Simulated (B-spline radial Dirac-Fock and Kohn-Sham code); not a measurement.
# X-ray lines that fill the L1 vacancy in Bk⁶⁺

System: Bk⁶⁺, [Rn] 5f5.

Method: independent-particle radiative and Coulomb Auger rates from relativistic LDA hole-state orbitals, with Dirac-Fock energies. Computed with a radial B-spline solver.

```
 line  multipole  energy (eV)  width (meV)  share (%)
L1-L3         E1       5831.9          238       7.35
L1-M2         E1      19117.5         1150       35.7
L1-M3         E1      20279.9          872       26.9
L1-M4         E2      20910.0         59.8       1.85
L1-M5         E2      21135.6         88.7       2.74
L1-N2         E1      23697.2          316       9.77
L1-N3         E1      24011.2          282       8.72
L1-N4         E2      24306.2         10.5      0.323
L1-N5         E2      24362.9         16.9      0.522
L1-O2         E1      24940.0         82.5       2.55
L1-O3         E1      25018.6         75.6       2.34
L1-O4         E2      25136.1         2.12     0.0654
L1-O5         E2      25148.2         3.47      0.107
L1-P2         E1      25249.7         17.8      0.549
L1-P3         E1      25266.3         16.2      0.499
```

The listed lines hold 100.0 % of the radiative rate. The radiative width is 3.24 eV in the length form and 3.27 eV in the velocity form; the two differ because the transition energies are not eigenvalue differences of the potential that gave the orbitals.
